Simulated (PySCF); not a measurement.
# Calculated NMR data

PySCF calculation with NMR shieldings at PBE0/pcSseg-1/GIAO and geometry from GFN2-xTB; equivalent nuclei averaged, one conformer, no solvent model, no relativistic terms.

Shifts are taken against calculated references (same method and geometry level): TMS for ¹H, ¹³C. Where no couplings were computed, multiplicities follow the n + 1 count of equivalent neighbours, and m marks all less simple cases (inequivalent or close neighbours, rings, F or P nearby). Shifts are as computed. Against solution values, carbons near 30 ppm lie about +3 ppm off and those near 130 ppm about +5 ppm; carbons on Cl a further +6 ppm. Of 1211 compounds with measured shifts, 218 miss one by over three times the rms of a fit or turn the order of signals round; such compounds aren't used in these exercises. Carbons bonded to Cl come out too deshielded. OH and NH positions are gas-phase values without hydrogen bonding to other molecules.

Compound 1 (C4H5ClOSi). ¹H NMR (500 MHz, computed): δ 6.62 (d, 1H), 6.10 (m, 1H), 4.33 (d, 3H). ¹³C{¹H} NMR (computed): δ 223.0, 136.6, 121.8, 72.8. Structure: `O=C=C(Cl)/C=C/[SiH3]`.

Compound 2 (C7H9N3Si). ¹H NMR (500 MHz, computed): δ 11.76 (br s, 1H), 8.15 (s, 1H), 7.93 (s, 1H), 4.78 (s, 3H), 2.71 (s, 3H). ¹³C{¹H} NMR (computed): δ 151.2, 147.4, 143.2, 141.4, 127.6, 125.3, 25.2. Structure: SMILES Cc1cc([SiH3])c2n[nH]nc2c1.

Of two timed runs behind this (PBE0/pcSseg-1 NMR shielding; inputs of 12 to 20 atoms), the shorter took 21 s of wall time and the longer 2.6 min, on one thread of AMD EPYC 7R43 (where recorded). Some hosts were shared with other jobs, which can slow a run.
